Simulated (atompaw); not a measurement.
Scattering properties, PAW (atompaw) potential for Se

* Element: Se
* Generator: atompaw 4.2.0.5
* Type: PAW
* Functional: PBE
* Relativity: scalar-relativistic
* Frozen core: [Ar]
* Valence charge: 16
* Reference configuration: 3d10 4s2 4p3 (charge +1)
* Partial waves: 4s (bound): rc 1.85 bohr; 4s channel at -1.5 Ry: rc 1.85 bohr; 4p (bound): rc 1.85 bohr; 4p channel at 0.75 Ry: rc 1.85 bohr; 3d (bound): rc 0.65 bohr; 3d channel at 0.35 Ry: rc 0.65 bohr
* Local potential: bessel scheme, radius 1.35 bohr
* Core correction: smooth core density matched at 1.35 bohr
* Augmentation charge: sinc compensation charge, radius 1.65 bohr; PAW radius 1.85 bohr; waves and projectors: custom rrkj gramschmidtortho

The phase is arctan(r·u′/u) with u = r·R(r), unwrapped; energies in Ry, scanned from -7 to 5 Ry. A pole is an energy at which the radial function vanishes at the test radius. The pseudo phase is shifted by a multiple of π to meet the all-electron one at the reference energy, and phase errors are pseudo minus all-electron; the curves can meet again beyond the range given. Levels narrower than the energy grid can be missing from the lists of poles.

```json
{"channel": "s", "radius (bohr)": "1.85", "reference energy (Ry)": "-1.97", "poles, all-electron": "0.94", "poles, pseudo": "0.94", "unbroken range about the reference energy with phases within 0.05 rad": "below 4.7", "phase error 1 Ry above the reference energy (rad)": "-0.000"}
{"channel": "p", "radius (bohr)": "1.85", "reference energy (Ry)": "-1.13", "poles, all-electron": "2.69", "poles, pseudo": "2.69", "unbroken range about the reference energy with phases within 0.05 rad": "the whole range", "phase error 1 Ry above the reference energy (rad)": "-0.000"}
{"channel": "d", "radius (bohr)": "1.85", "reference energy (Ry)": "-4.68", "poles, all-electron": "-4.60", "poles, pseudo": "-4.60", "unbroken range about the reference energy with phases within 0.05 rad": "the whole range", "phase error 1 Ry above the reference energy (rad)": "+0.000"}
```

Phases in the p channel:

```
E (Ry)  all-electron  pseudo
 -7.00         1.326   1.325
 -6.76         1.319   1.318
 -6.52         1.312   1.312
 -6.28         1.305   1.304
 -6.04         1.297   1.296
 -5.80         1.288   1.287
 -5.56         1.278   1.278
 -5.32         1.267   1.267
 -5.08         1.256   1.255
 -4.84         1.242   1.242
 -4.60         1.227   1.227
 -4.36         1.210   1.210
 -4.12         1.191   1.190
 -3.88         1.168   1.168
 -3.64         1.142   1.142
 -3.40         1.111   1.111
 -3.16         1.073   1.073
 -2.92         1.027   1.027
 -2.68         0.969   0.969
 -2.44         0.894   0.894
 -2.20         0.796   0.796
 -1.96         0.664   0.664
 -1.72         0.483   0.483
 -1.48         0.240   0.240
 -1.24        -0.059  -0.059
 -1.00        -0.375  -0.375
 -0.76        -0.652  -0.652
 -0.52        -0.867  -0.867
 -0.28        -1.024  -1.024
 -0.04        -1.141  -1.141
  0.20        -1.228  -1.228
  0.44        -1.296  -1.296
  0.68        -1.349  -1.349
  0.92        -1.392  -1.392
  1.16        -1.429  -1.429
  1.40        -1.459  -1.459
  1.64        -1.485  -1.485
  1.88        -1.508  -1.508
  2.12        -1.529  -1.529
  2.36        -1.548  -1.548
  2.60        -1.565  -1.565
  2.84        -1.580  -1.581
  3.08        -1.595  -1.596
  3.32        -1.609  -1.610
  3.56        -1.623  -1.624
  3.80        -1.636  -1.637
  4.04        -1.648  -1.650
  4.28        -1.661  -1.663
  4.52        -1.674  -1.677
  4.76        -1.687  -1.690
  5.00        -1.700  -1.705
```

Run time: the atompaw run behind this took 2.7 s on one thread (processor not recorded).
